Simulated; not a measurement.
A geometry optimisation was started from the structure below. TiI4 (intended: SMILES [I][Ti]([I])([I])[I]), bond Ti1-I2 stretched by 0.5 A.

```xyz
5

Ti    -0.0776     0.0218     0.0576
I      2.4093    -0.7042    -1.7223
I      0.7084     0.4590     2.5433
I     -1.2344     2.2001    -0.8953
I     -1.8056    -1.9767     0.0166
```
Charge 0, spin multiplicity 1.

What does the optimisation end at, by PBE0/def2-TZVP with def2 ECPs, restricted?

After 5 energy evaluations the energy has fallen by 29.8 kcal/mol and the intended bonds are there. The end point (Td): minimum.

Final geometry:
Bond lengths (Å): Ti1–I2 2.531, Ti1–I3 2.530, Ti1–I4 2.530, Ti1–I5 2.530; angles (°): I2–Ti1–I3 109.5, I2–Ti1–I4 109.5, I2–Ti1–I5 109.5, I3–Ti1–I4 109.5, I3–Ti1–I5 109.5, I4–Ti1–I5 109.5.

Bonds are judged by distance (1.2 times the sum of covalent radii, 1.32 for bridging hydrogen, 1.5 where pieces are held stiffly; atoms across a flat four-ring of two O, N, S or halogen bridges, and doubly bridged s-block atoms, are not joined).
